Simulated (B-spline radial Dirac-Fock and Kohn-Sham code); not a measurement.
## Form factor and incoherent scattering function of Br⁻

System: bromine as Br⁻, [Ar] 3d10 4s2 4p6, inside a Watson sphere of charge +1 and radius 1.96 Å (a model of the Madelung potential; inside it an electron's potential energy is lowered by 7.3 eV).

Input of the calculation (task.json; shells as n, l, electrons):

```json
{"items": [{
  "Z": 35,
  "q": -1,
  "cfg": [[1, 0, 2], [2, 0, 2], [2, 1, 6], [3, 0, 2], [3, 1, 6], [3, 2, 10], [4, 0, 2], [4, 1, 6]],
  "A": 79,
  "rrms": 4.1629,
  "watson": [1, 1.96],
  "do": ["scatter"],
  "s": [0.0, 0.05, 0.1, 0.15, 0.2, 0.25, 0.3, 0.35, 0.4, 0.45, 0.5, 0.6, 0.7, 0.8, 0.9, 1.0, 1.1, 1.2, 1.4, 1.6, 1.8, 2.0, 2.5, 3.0, 3.5, 4.0, 5.0, 6.0],
  "pz": [0, 0.1, 0.15, 0.21, 0.31, 0.45, 0.65, 0.94, 1.4, 2.0, 2.9, 4.2, 6.1, 8.9, 13.0, 19.0, 27.0, 40.0, 58.0, 84.0, 120.0],
  "hv_scatter": [1000, 2000, 8047.8, 30000, 50000, 100000, 500000, 1000000]
}]}
```

Command: `python xray_run.py task.json out`

These are calculated numbers from a radial B-spline solver; the model is configuration-average Dirac-Fock orbitals. f₀ is the Fourier transform of the spherical electron density, S the Waller-Hartree incoherent function, and s = sin θ/λ. The electron scattering factor follows from the Mott-Bethe formula f_e = 0.023934 Å⁻¹·(Z − f₀)/s².

| s (Å⁻¹) | f₀ | S | f_e (Å) |
| --- | --- | --- | --- |
| 0 | 36.000 | 0.000 | – |
| 0.05 | 35.114 | 1.067 | -1.087 |
| 0.1 | 32.897 | 3.309 | 5.034 |
| 0.15 | 30.224 | 5.530 | 5.081 |
| 0.2 | 27.719 | 7.515 | 4.357 |
| 0.25 | 25.590 | 9.303 | 3.603 |
| 0.3 | 23.804 | 10.871 | 2.977 |
| 0.35 | 22.258 | 12.226 | 2.489 |
| 0.4 | 20.863 | 13.419 | 2.115 |
| 0.45 | 19.558 | 14.507 | 1.825 |
| 0.5 | 18.312 | 15.524 | 1.598 |
| 0.6 | 15.964 | 17.412 | 1.266 |
| 0.7 | 13.841 | 19.127 | 1.034 |
| 0.8 | 12.002 | 20.678 | 0.860 |
| 0.9 | 10.479 | 22.073 | 0.725 |
| 1 | 9.260 | 23.321 | 0.616 |
| 1.1 | 8.311 | 24.429 | 0.528 |
| 1.2 | 7.579 | 25.406 | 0.456 |
| 1.4 | 6.574 | 27.018 | 0.347 |
| 1.6 | 5.914 | 28.274 | 0.272 |
| 1.8 | 5.399 | 29.283 | 0.219 |
| 2 | 4.933 | 30.121 | 0.180 |
| 2.5 | 3.836 | 31.712 | 0.119 |
| 3 | 2.909 | 32.786 | 0.085 |
| 3.5 | 2.235 | 33.502 | 0.064 |
| 4 | 1.793 | 33.988 | 0.050 |
| 5 | 1.337 | 34.606 | 0.032 |
| 6 | 1.123 | 35.009 | 0.023 |

f₀ starts at the number of electrons, 36, and has fallen to half at s ≈ 0.51 Å⁻¹. The sum of ⟨r²⟩ over the electrons is 50.50 bohr². For an ion f_e diverges as s goes to zero, because of the net charge.
